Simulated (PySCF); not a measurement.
Isomers of C4H13FN2Si2.

All values: PBE0/pcSseg-1 (PySCF) at GFN2-xTB geometries, gas phase, one conformer each.

Problem. Rank by the highest Hirshfeld charge on any atom, highest value first.
A. `[CH3:1][C@:2]1([CH2:3][SiH2:4][F:5])[CH2:6][NH:7][SiH2:8][NH:9]1` with C1–C2–C3–Si4 173°, C2–C3–Si4–F5 104°, C1–C2–C6–N7 -84°, C2–C6–N7–Si8 -30°, C6–N7–Si8–N9 12°, N7–Si8–N9–C2 11°
B. `[CH3:1][C@@H:2]1[NH:3][SiH2:4][N:5]([CH3:6])[SiH2:7][C@@H:8]1[F:9]` with C1–C2–N3–Si4 167°, C2–N3–Si4–N5 28°, N3–Si4–N5–C6 -176°, Si4–N5–Si7–C8 -18°
C. `[NH2:1][SiH2:2][SiH2:3][N:4]1[CH2:5][CH2:6][C@@H:7]([F:8])[CH2:9]1` with H–N1–Si2–Si3 -174° and 46°, N1–Si2–Si3–N4 -70°, Si2–Si3–N4–C5 -49°, Si3–N4–C5–C6 -98°, N4–C5–C6–C7 -33°, C5–C6–C7–F8 -108°, C6–C7–C9–N4 15°
D. `[CH3:1][NH:2][Si@H:3]([NH:4][SiH3:5])[C:6]1([F:7])[CH2:8][CH2:9]1` with C1–N2–Si3–N4 -61°, N2–Si3–N4–Si5 -170°, N2–Si3–C6–F7 -179°
E. `[CH3:1][Si:2]1([C@@H:3]([F:4])[SiH3:5])[NH:6][CH2:7][CH2:8][NH:9]1` with C1–Si2–C3–F4 49°, C1–Si2–N6–C7 102°, Si2–N6–C7–C8 32°, N6–C7–C8–N9 -39°, C7–C8–N9–Si2 30°
F. `[F:1][C@@H:2]1[CH2:3][N:4]([SiH3:5])[CH2:6][C@@H:7]1[NH:8][SiH3:9]` with C6–C7–N8–Si9 161°, F1–C2–C3–N4 -92°, C2–C3–N4–Si5 99°, C3–N4–C6–C7 42°, N4–C6–C7–N8 98°

Solution. E (+0.439 e), A (+0.415 e), D (+0.404 e), B (+0.392 e), F (+0.341 e), C (+0.278 e).

Problem. Rank by HOMO energy, highest first.
A. `[CH2:1]=[CH:2][N:3]([CH2:4][CH3:5])[Si@@:6]([NH2:7])([F:8])[SiH3:9]` with C1–C2–N3–C4 3°, C2–N3–C4–C5 -84°, C2–N3–Si6–N7 54°, N3–Si6–N7–H 40° and -171°
B. `[CH3:1][C@:2]1([CH2:3][CH2:4][F:5])[NH:6][SiH2:7][NH:8][SiH2:9]1` with C1–C2–C3–C4 59°, C2–C3–C4–F5 55°, C1–C2–N6–Si7 -92°, C2–N6–Si7–N8 -18°, N6–Si7–N8–Si9 -1°, Si7–N8–Si9–C2 13°
C. `[CH3:1][C@:2]1([SiH2:3][CH2:4][F:5])[CH2:6][NH:7][SiH2:8][NH:9]1` with C1–C2–Si3–C4 76°, C2–Si3–C4–F5 -46°, C1–C2–C6–N7 -81°, C2–C6–N7–Si8 -31°, C6–N7–Si8–N9 12°, N7–Si8–N9–C2 12°
D. `[CH3:1][NH:2][Si@H:3]([NH:4][SiH3:5])[C:6]1([F:7])[CH2:8][CH2:9]1` with C1–N2–Si3–N4 -61°, N2–Si3–N4–Si5 -170°, N2–Si3–C6–F7 -179°
E. `[CH3:1][C@@H:2]1[NH:3][SiH2:4][N:5]([CH3:6])[SiH2:7][C@@H:8]1[F:9]` with C1–C2–N3–Si4 167°, C2–N3–Si4–N5 28°, N3–Si4–N5–C6 -176°, Si4–N5–Si7–C8 -18°

Solution. A (-5.97 eV), C (-6.50 eV), B (-6.66 eV), E (-6.85 eV), D (-7.03 eV).

Problem. Rank by HOMO–LUMO gap, lowest first.
A. `[NH2:1][SiH2:2][SiH2:3][N:4]1[CH2:5][CH2:6][C@@H:7]([F:8])[CH2:9]1` with H–N1–Si2–Si3 -174° and 46°, N1–Si2–Si3–N4 -70°, Si2–Si3–N4–C5 -49°, Si3–N4–C5–C6 -98°, N4–C5–C6–C7 -33°, C5–C6–C7–F8 -108°, C6–C7–C9–N4 15°
B. `[F:1][C@@H:2]1[CH2:3][N:4]([SiH3:5])[CH2:6][C@@H:7]1[NH:8][SiH3:9]` with C6–C7–N8–Si9 161°, F1–C2–C3–N4 -92°, C2–C3–N4–Si5 99°, C3–N4–C6–C7 42°, N4–C6–C7–N8 98°
C. `[CH3:1][C@@H:2]1[NH:3][SiH2:4][N:5]([CH3:6])[SiH2:7][C@@H:8]1[F:9]` with C1–C2–N3–Si4 167°, C2–N3–Si4–N5 28°, N3–Si4–N5–C6 -176°, Si4–N5–Si7–C8 -18°
D. `[CH2:1]=[CH:2][N:3]([CH2:4][CH3:5])[Si@@:6]([NH2:7])([F:8])[SiH3:9]` with C1–C2–N3–C4 3°, C2–N3–C4–C5 -84°, C2–N3–Si6–N7 54°, N3–Si6–N7–H 40° and -171°
E. `[CH3:1][N:2]([CH3:3])[Si@H:4]([NH2:5])/[C:6]([F:7])=[CH:8]/[SiH3:9]` with C1–N2–Si4–N5 161°, N2–Si4–N5–H -178° and -41°, N2–Si4–C6–F7 -105°
F. `[CH3:1][C@:2]1([CH2:3][SiH2:4][F:5])[CH2:6][NH:7][SiH2:8][NH:9]1` with C1–C2–C3–Si4 173°, C2–C3–Si4–F5 104°, C1–C2–C6–N7 -84°, C2–C6–N7–Si8 -30°, C6–N7–Si8–N9 12°, N7–Si8–N9–C2 11°

Solution. E (5.74 eV), D (6.10 eV), A (6.55 eV), B (6.91 eV), F (7.10 eV), C (7.45 eV).

All values together:

| SMILES | μ (D) | HOMO (eV) | LUMO (eV) | lowest IAO charge (e) | highest IAO charge (e) | lowest Hirshfeld charge (e) | highest Hirshfeld charge (e) |
| --- | --- | --- | --- | --- | --- | --- | --- |
| C[Si]1([C@@H](F)[SiH3])NCCN1 | 2.12 | -6.58 | 0.75 | -0.744 (C) | +1.251 (Si) | -0.253 (N) | +0.439 (Si) |
| N[Si@@H]([SiH3])N1CC[C@@H](F)C1 | 2.56 | -6.42 | 0.03 | -0.845 (N) | +0.885 (Si) | -0.316 (N) | +0.332 (Si) |
| C[C@]1(C[SiH2]F)CN[SiH2]N1 | 1.94 | -6.66 | 0.44 | -0.696 (N) | +1.071 (Si) | -0.252 (N) | +0.415 (Si) |
| C[C@@H]1N[SiH2]N(C)[SiH2][C@H]1F | 1.74 | -6.87 | 0.58 | -0.796 (N) | +1.005 (Si) | -0.269 (N) | +0.392 (Si) |
| N[SiH2][SiH2]N1CC[C@@H](F)C1 | 1.44 | -6.61 | -0.07 | -0.839 (N) | +0.605 (Si) | -0.320 (N) | +0.278 (Si) |
| C[C@@H]1N[SiH2]N(C)[SiH2][C@@H]1F | 1.10 | -6.85 | 0.60 | -0.791 (N) | +1.002 (Si) | -0.268 (N) | +0.392 (Si) |
| C[C@]1(CCF)N[SiH2]N[SiH2]1 | 1.77 | -6.66 | 0.69 | -0.953 (N) | +1.020 (Si) | -0.339 (N) | +0.394 (Si) |
| F[C@@H]1CN([SiH3])C[C@@H]1N[SiH3] | 1.38 | -6.49 | 0.42 | -0.657 (N) | +0.749 (Si) | -0.244 (N) | +0.341 (Si) |
| CN[Si@H](N[SiH3])C1(F)CC1 | 3.02 | -7.03 | 0.52 | -0.951 (N) | +1.139 (Si) | -0.333 (N) | +0.404 (Si) |
| C=CN(CC)[Si@@](N)(F)[SiH3] | 1.28 | -5.97 | 0.13 | -0.842 (N) | +1.241 (Si) | -0.312 (N) | +0.422 (Si) |
| CN(C)[Si@H](N)/C(F)=C/[SiH3] | 2.19 | -6.47 | -0.72 | -0.846 (N) | +1.123 (Si) | -0.311 (N) | +0.409 (Si) |
| C[C@]1([SiH2]CF)CN[SiH2]N1 | 1.44 | -6.50 | 0.56 | -0.694 (N) | +1.004 (Si) | -0.252 (N) | +0.396 (Si) |

Conformers: `[CH3:1][Si:2]1([C@@H:3]([F:4])[SiH3:5])[NH:6][CH2:7][CH2:8][NH:9]1` with C1–Si2–C3–F4 49°, C1–Si2–N6–C7 102°, Si2–N6–C7–C8 32°, N6–C7–C8–N9 -39°, C7–C8–N9–Si2 30°; `[NH2:1][Si@@H:2]([SiH3:3])[N:4]1[CH2:5][CH2:6][C@@H:7]([F:8])[CH2:9]1` with H–N1–Si2–Si3 51° and -172°, N1–Si2–N4–C5 162°, Si2–N4–C5–C6 -166°, N4–C5–C6–C7 -35°, C5–C6–C7–F8 -104°, C6–C7–C9–N4 10°; `[CH3:1][C@:2]1([CH2:3][SiH2:4][F:5])[CH2:6][NH:7][SiH2:8][NH:9]1` with C1–C2–C3–Si4 173°, C2–C3–Si4–F5 104°, C1–C2–C6–N7 -84°, C2–C6–N7–Si8 -30°, C6–N7–Si8–N9 12°, N7–Si8–N9–C2 11°; `[CH3:1][C@@H:2]1[NH:3][SiH2:4][N:5]([CH3:6])[SiH2:7][C@H:8]1[F:9]` with C1–C2–N3–Si4 168°, C2–N3–Si4–N5 31°, N3–Si4–N5–C6 -179°, Si4–N5–Si7–C8 -7°; `[NH2:1][SiH2:2][SiH2:3][N:4]1[CH2:5][CH2:6][C@@H:7]([F:8])[CH2:9]1` with H–N1–Si2–Si3 -174° and 46°, N1–Si2–Si3–N4 -70°, Si2–Si3–N4–C5 -49°, Si3–N4–C5–C6 -98°, N4–C5–C6–C7 -33°, C5–C6–C7–F8 -108°, C6–C7–C9–N4 15°; `[CH3:1][C@@H:2]1[NH:3][SiH2:4][N:5]([CH3:6])[SiH2:7][C@@H:8]1[F:9]` with C1–C2–N3–Si4 167°, C2–N3–Si4–N5 28°, N3–Si4–N5–C6 -176°, Si4–N5–Si7–C8 -18°; `[CH3:1][C@:2]1([CH2:3][CH2:4][F:5])[NH:6][SiH2:7][NH:8][SiH2:9]1` with C1–C2–C3–C4 59°, C2–C3–C4–F5 55°, C1–C2–N6–Si7 -92°, C2–N6–Si7–N8 -18°, N6–Si7–N8–Si9 -1°, Si7–N8–Si9–C2 13°; `[F:1][C@@H:2]1[CH2:3][N:4]([SiH3:5])[CH2:6][C@@H:7]1[NH:8][SiH3:9]` with C6–C7–N8–Si9 161°, F1–C2–C3–N4 -92°, C2–C3–N4–Si5 99°, C3–N4–C6–C7 42°, N4–C6–C7–N8 98°; `[CH3:1][NH:2][Si@H:3]([NH:4][SiH3:5])[C:6]1([F:7])[CH2:8][CH2:9]1` with C1–N2–Si3–N4 -61°, N2–Si3–N4–Si5 -170°, N2–Si3–C6–F7 -179°; `[CH2:1]=[CH:2][N:3]([CH2:4][CH3:5])[Si@@:6]([NH2:7])([F:8])[SiH3:9]` with C1–C2–N3–C4 3°, C2–N3–C4–C5 -84°, C2–N3–Si6–N7 54°, N3–Si6–N7–H 40° and -171°; `[CH3:1][N:2]([CH3:3])[Si@H:4]([NH2:5])/[C:6]([F:7])=[CH:8]/[SiH3:9]` with C1–N2–Si4–N5 161°, N2–Si4–N5–H -178° and -41°, N2–Si4–C6–F7 -105°; `[CH3:1][C@:2]1([SiH2:3][CH2:4][F:5])[CH2:6][NH:7][SiH2:8][NH:9]1` with C1–C2–Si3–C4 76°, C2–Si3–C4–F5 -46°, C1–C2–C6–N7 -81°, C2–C6–N7–Si8 -31°, C6–N7–Si8–N9 12°, N7–Si8–N9–C2 12°.

Time and hardware: 12 timed runs behind this (PBE0/pcSseg-1 NMR shielding; inputs of 22 atoms) took 59 to 94 s of wall time each (median 85 s), on one thread of various AMD EPYC and Arm Neoverse processors. The hosts were shared with other jobs.
